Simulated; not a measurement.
A further run on CoH(CO)4 (C4HCoO4).

```yaml
crystal:
  periodic: [false, false, false]
  atoms:
    - {symbol: Co, position_ang: [-0.000166, 0.000182, 0.067076]}
    - {symbol: H, position_ang: [-0.003847, 0.004137, 1.540781]}
    - {symbol: C, position_ang: [0.004015, -0.003998, -1.719129]}
    - {symbol: O, position_ang: [0.006619, -0.006603, -2.864517]}
    - {symbol: C, position_ang: [1.749449, 0.003854, 0.371601]}
    - {symbol: O, position_ang: [2.867130, 0.006336, 0.631477]}
    - {symbol: C, position_ang: [-0.878785, 1.515107, 0.361524]}
    - {symbol: O, position_ang: [-1.440319, 2.483215, 0.614934]}
    - {symbol: C, position_ang: [-0.873134, -1.516630, 0.369015]}
    - {symbol: O, position_ang: [-1.430951, -2.485600, 0.627249]}
basis:
  gaussian: {orbitals: aug-cc-pVDZ, nuclear_model: gaussian}
hamiltonian: {xc: {name: B3LYP5}}
scf: {omitted_lower_state_checks: [starts]}
```

```sh
$ dft run in.yaml --threads 4 --pin off --events-out ev --progress --plain --max-ram 8704MiB
```

It prints (some lines left out):

```
Functional definition: B3LYP5
2303 factors; their error is unknown
mean field evaluation 1: about -49957.1732 eV, gradient 1.2e2 eV
mean field evaluation 2: about -49561.4302 eV, gradient 4.3e2 eV
mean field evaluation 4: about -49941.4110 eV, gradient 1.8e2 eV
mean field evaluation 8: about -49975.4127 eV, gradient 8.7e-3 eV
mean field -49975.55981507 eV, -1836.5679485526 hartree, gradient 1.4e-5 eV, S^2 0.000000; 0 other end points of the search recorded, 0 dependent functions left out
reference -49975.56018338 eV, -1836.5679620878 hartree; 42, 42 occupied and 210, 210 virtual orbitals, 2303 factors
Total energy: -49975.56018338 eV, -1836.5679620878 hartree
Checks for a lower state left out: starts
```

Hardware: 4 threads of Arm Neoverse V2 on a shared host. Wall time 11 s, peak host memory 0.9 GiB.
